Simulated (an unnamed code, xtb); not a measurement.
## Relative energy of two isomers of C4H2F3NS

Structure a: `FC(F)(F)c1cncs1`, a singlet. Structure b: `FC(F)(F)c1nccs1`, a singlet. Both are isolated molecules in the gas phase, relaxed with B3LYP-D3(BJ)/def2-SVP.

**Question.** Which of the two would you expect CCSD(T)/def2-SVP + ΔMP2/def2-TZVPP electronic energies to favour?

**Answer.** Too close to call at this level: CCSD(T)/def2-SVP + ΔMP2/def2-TZVPP gives E(b) − E(a) = +0.65 kcal/mol.

How the difference moves with the method:

| level | geometry | E(b) − E(a) (kcal/mol) | departure from the last row (kcal/mol) | job, with rough time for the two |
| --- | --- | --- | --- | --- |
| B3LYP-D3(BJ)/def2-SVP | B3LYP-D3(BJ)/def2-SVP | +0.54 | −0.11 | optimisation, 2.9 min |
| HF/def2-SVP | B3LYP-D3(BJ)/def2-SVP | +1.67 | +1.02 | part of the CCSD(T) run |
| MP2/def2-SVP | B3LYP-D3(BJ)/def2-SVP | −0.01 | −0.66 | part of the CCSD(T) run |
| CCSD(T)/def2-SVP | B3LYP-D3(BJ)/def2-SVP | +0.77 | +0.12 | single point |
| CCSD(T)/def2-SVP + ΔMP2/def2-TZVPP | B3LYP-D3(BJ)/def2-SVP | +0.65 |  | single point, 3.8 min |

As drawn, both hold the same kinds of bond in the same numbers.

The largest departure from CCSD(T)/def2-SVP + ΔMP2/def2-TZVPP is that of HF/def2-SVP, 1.02 kcal/mol. Levels run at GFN2-xTB geometries aren't shown. The last row adds to CCSD(T) the change of the MP2 difference between the two basis sets, here −0.12 kcal/mol.

With thermal terms from frequencies at re-optimised GFN2-xTB minima (ideal gas, soft modes damped towards free rotors, one conformer each, 298.15 K, 1 atm): the zero-point term adds −0.06 kcal/mol; ΔH is +0.62 and ΔG +0.28 kcal/mol.

The correlated steps freeze 13 core orbitals. Codes used: unnamed code, xtb 6.7.1; the last row on 2 threads of Arm Neoverse V1 on a shared host.
